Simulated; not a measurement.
Species: Pa. Configuration: [Rn] 5f2 6d1 7s2. All-electron calculation, scalar-relativistic Kohn-Sham, PBEsol, spin-unpolarised, spherical densities, finite nucleus; Fermi nuclear charge, rms radius 5.6995 fm; hard spherical wall at 7 bohr. Program: a radial shooting solver on a logarithmic mesh with Libxc functionals.

Normalised radial functions P(r) = r R(r), r in bohr:

```
   r/bohr * 5p, o 5d, + 5f (the largest magnitude, 1.3, reaches the edge; | marks zero, & curves that meet)
0.0006425                             &
0.0008639                             &
 0.001171                             &
 0.001574                             &
 0.002133                             &
 0.002868                             &*
 0.003887                             &*
 0.005226                             &*
 0.007083                             & *
 0.009523                             &  *
  0.01291                             &    *
  0.01735                             +o    *
  0.02352                             + o     *
  0.03162                             +  o    *
  0.04285                             +    o*
  0.05761                             |&      o
  0.07807                       *     | +       o
    0.105                  *          |  +     o
   0.1423                     *       |  o +
   0.1913                       o     |    *  +
   0.2592               o             |       +       *
   0.3485                   o         |    +     *
   0.4723                   *        +|    o
    0.635  *                 +        |                    o
   0.8606   *         +               |                        o
    1.157            +   *            |                 o
    1.568              +          *   |       o
    2.108                  +         *| o
    2.857                      +      &
    3.842                         +   &
    5.207                           + &
        7                             &
```

5p: eigenvalue -195.40 eV, 3 radial nodes at r = 0.0606, 0.173, 0.412 bohr, <r> = 0.768 bohr, 90 % of the charge inside 1.09 bohr. 5d: eigenvalue -91.629 eV, 2 radial nodes at r = 0.158, 0.435 bohr, <r> = 0.907 bohr, 90 % of the charge inside 1.32 bohr. 5f: eigenvalue -0.986 eV, 1 radial node at r = 0.449 bohr, <r> = 1.61 bohr, 90 % of the charge inside 2.71 bohr.

The run behind this needed 0.18 s (wall time) on one thread (processor not recorded).
